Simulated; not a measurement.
Neutral roentgenium inside a hard spherical wall (all orbitals vanish at R), configuration held at [Rn] 5f14 6d10 7s1 and not refilled when levels cross. Method: scalar-relativistic Kohn-Sham, PBEsol, spin-polarised, spherical densities, point nucleus; open shells are filled with parallel spins first (spin-orbit coupling, left out, can overturn this in heavy ions); computed with a radial shooting solver on a logarithmic mesh with Libxc functionals. Eigenvalues in eV for spin up, with the zero of energy where the potential of the charges vanishes at infinity; a dash marks a level that is unbound or too diffuse for the functional's potential to be trusted. A positive occupied level is held by the wall or, in an anion where self-interaction has pushed it up, behind a barrier. The pressure on the wall is -dE/dV.

| R (bohr) | E (hartree) | kinetic (hartree) | e(5f) | e(6p) | e(7s) | e(6d) | e(7p, empty) | e(7d, empty) | pressure (GPa) |
|---|---|---|---|---|---|---|---|---|---|
| free | -45913.6891 | 61385.035 | -62.966 | -56.121 | -8.821 | -6.538 | - | - | 0 |
| 20 | -45913.6891 | 61385.036 | -62.966 | -56.121 | -8.821 | -6.538 | - | - | < 0.0001 |
| 12 | -45913.6891 | 61385.036 | -62.966 | -56.121 | -8.820 | -6.537 | -0.835 | 2.210 | < 0.0001 |
| 8 | -45913.6883 | 61385.044 | -62.911 | -56.067 | -8.778 | -6.489 | -0.391 | 5.055 | 0.0443 |
| 6 | -45913.6729 | 61385.171 | -62.366 | -55.545 | -8.336 | -6.028 | 1.156 | 10.272 | 1.59 |
| 5 | -45913.6139 | 61385.569 | -61.068 | -54.323 | -7.197 | -4.941 | 3.829 | 16.836 | 11.0 |
| 4 | -45913.3116 | 61387.253 | -57.004 | -50.622 | -3.158 | -1.499 | 11.588 | 32.125 | 92.1 |
| 3.5 | -45912.7998 | 61389.766 | -52.394 | -46.563 | 2.160 | 2.578 | 20.883 | 47.935 | 299 |
| 3 | -45911.4700 | 61395.817 | -44.073 | -39.446 | 13.538 | 10.478 | 39.604 | 76.446 | 1100 |
| 2.5 | -45907.5936 | 61412.598 | -28.213 | -25.891 | 40.634 | 27.365 | 80.929 | 132.89 | 4910 |

Time and hardware: 10 timed runs behind this needed 0.37 to 0.62 s of wall time each (median 0.45 s), on one thread (processor not recorded).
